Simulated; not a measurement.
`Cl[SiH2][SiH]1CC1` + HCl → `Cl[SiH]1CC1` + `[SiH3]Cl`  (cleavage of the Si–Si bond)

Gas-phase electronic energies from the program, PBE0-D4/def2-TZVP geometries. CBS: MP2 limit from def2 TZ/QZ plus the TZ coupled-cluster correction, frozen cores. This one scheme is used for every species. DFT in def2-TZVPP. B3LYP here is the variant with VWN-RPA as its local correlation; programs differ in this. One conformer a species, not always the lowest.

```csv
species,B3LYP energy (Eh)
`Cl[SiH2][SiH]1CC1`,-1119.74427
HCl,-460.83627
`Cl[SiH]1CC1`,-829.01603
`[SiH3]Cl`,-751.59815
```

Task: Work out ΔE.

Result: ΔE = (-829.01603) + (-751.59815) − (-1119.74427) − (-460.83627) = -0.03364 Eh = -88.3 kJ/mol. CCSD(T)/CBS gives -81.0 kJ/mol.

Largest T1 diagnostic among the species: 0.011.

The D4 term adds +8.4 kJ/mol with B3LYP and +5.0 kJ/mol with PBE0; it sums over pairs of atoms, weighted by their polarisabilities, and B3LYP, whose exchange is more repulsive, gets the larger term. In def2-TZVPP, CCSD(T) changes the Hartree–Fock value by +30.5 kJ/mol (the triples alone add +4.4 kJ/mol) and MP2 changes it by +23.9 kJ/mol. From PBE to PBE0 (25 % exact exchange), in def2-TZVPP and without D4, ΔE moves by −6.0 kJ/mol.

Wall-clock times of runs on species here (2 to 12 atoms): PBE0-D4/def2-TZVPP single point (4 runs), 0.2 to 4.1 s each; CCSD(T)/def2-TZVPP single point (4 runs), 0.25 to 88 s each. They ran on 2 to 4 threads of Arm Neoverse V1 or Intel Xeon 6975P-C (where recorded). Some hosts were shared with other jobs. The program was a development build.
